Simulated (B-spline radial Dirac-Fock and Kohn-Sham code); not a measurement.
At: non-radiative channels of the 1s vacancy

System: the free astatine atom in the configuration 1s2 2s2 2p6 3s2 3p6 3d10 4s2 4p6 4d10 4f14 5s2 5p6 5d10 6s2 6p5.

The computed values come from a radial finite-basis atomic code: a relativistic independent-particle model: LDA orbitals of the hole state, radiative multipoles to third order, Auger rates from the Coulomb interaction with a continuum orbital, Dirac-Fock energies. Kinetic energies are configuration averages from the vacuum level; the two-hole energies are estimated from single-hole states. The rates lack the Breit term, which in heavy atoms raises K-L1L1 and K-L1L2.

```
transition  kinetic energy (eV)  width (meV)  share (%)
    K-L1L1              60466.2          164        9.0
    K-L1L2              61183.3          248       13.6
    K-L2L2              61807.5         20.2        1.1
    K-L1L3              63780.1          169        9.2
    K-L2L3              64433.7          380       20.8
    K-L3L3              67026.0          135        7.4
    K-L1M1              73803.8         66.4        3.6
    K-L1M2              74107.2         56.8        3.1
    K-L2M1              74504.5         40.4        2.2
    K-L1M3              74705.1         40.2        2.2
    K-L2M3              75409.6         76.2        4.2
    K-L3M1              77078.4         26.8        1.5
    K-L1N1              77134.3         17.0        0.9
    K-L3M2              77385.7         67.6        3.7
    K-L3M3              77987.5         54.8        3.0
    K-L2N3              78133.1         18.5        1.0
```

The listed channels hold 87 % of the non-radiative rate. Summed by principal shells, of 1.83 eV in all: KLL 61.2 %, KLM 26.2 %, KLN 6.5 %, KMM 2.7 %, KLO 1.4 %, KMN 1.3 %.
